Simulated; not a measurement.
The numbers below are computed, except where a source is named.
Db II, 104 electrons, occupied as [Rn] 5f14 6d2 7s2. Level of theory: scalar-relativistic Kohn-Sham, r2SCAN, spin-polarised, spherical densities, finite nucleus; open shells are filled with parallel spins first (spin-orbit coupling, left out, can overturn this in heavy ions); meta-GGA in the generalised Kohn-Sham scheme; Fermi nuclear charge, rms radius 5.96 fm (estimated from 0.836 A^(1/3) + 0.57 fm) (a radial shooting solver on a logarithmic mesh with Libxc functionals). Some entries of the table are withheld. Estimate them.

orbital  occ.  eigenvalue (hartree)  <1/r> (bohr^-1)  <r^2> (bohr^2)
1s down     1             -5946.187            159.7       0.0001756
1s up       1             -5946.187            159.7       0.0001756
2s up       1             -1175.335            37.75        0.002574
2s down     1             -1175.333            37.75        0.002574
2p up       3             -921.1078            28.73        0.002515
2p down     3             -921.1060            28.73        0.002515
3s down     1             -309.8320            13.68         0.01659
3s up       1             -309.8319            13.68         0.01659
3p down     3             -241.0876            11.21         0.01900
3p up       3             -241.0876            11.21         0.01900
3d up       5             -193.3076            10.19         0.01608
3d down     5             -193.3067            10.19         0.01608
4s up       1             -85.54055            5.989         0.07460
4s down     1             -85.53943            5.989         0.07460
4p up       3             -63.17462            5.047         0.09102
4p down     3             -63.17385            5.047         0.09102
4d up       5             -44.87641            4.535         0.09830
4d down     5             -44.87528            4.535         0.09830
4f up       7             -27.01129            4.185         0.09110
4f down     7             -27.01019            4.185         0.09109
5s up       1             -20.78675            2.786          0.2990
5s down     1             -20.78305            2.786          0.2991
5p up       3             -13.55537            2.337          0.3910
5p down     3             -13.55272            2.337          0.3911
5d up       5              -7.11527            1.979          0.5171
5d down     5              -7.11348            1.979          0.5170
6s up       1              -3.47079            1.203           1.391
6s down     1              -3.45500            1.209           1.377
6p up       3              -1.73334           0.9173           2.252
6p down     3              -1.69186           0.9279           2.208
5f up       7              -1.21025            1.465          0.9665
5f down     7              -1.20173            1.472          0.9510
7s up       1              -0.51664           0.4404           9.178
7s down     1              -0.47174           0.4207           9.927
6d up       2              -0.41558           0.5666             (1)
6d down     0              -0.35475           0.5606             (2)

Answer. 
(1) 6d up <r^2> (bohr^2): 5.926
(2) 6d down <r^2> (bohr^2): 6.229

Timing: the run behind this took 0.27 s of wall time on one thread (processor not recorded).
